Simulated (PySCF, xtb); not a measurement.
(1S)-1-cyclopropylethanol (C5H10O), SMILES C[C@H](O)C1CC1.

GFN2-xTB (xtb) at its own geometry gives an orbital gap of 9.38 eV and a dipole moment of 2.00 D.

The structure is a stationary point at PBE0-D3(BJ)/def2-SVP. One conformer was computed; it need not be the lowest.

### Question
What does PBE/def2-TZVP in PySCF give? (An estimate is asked for; the answer gives what the named calculation found.)

### Answer
gap 6.42 eV (levels -6.06 and 0.37 eV), dipole 1.53 D.
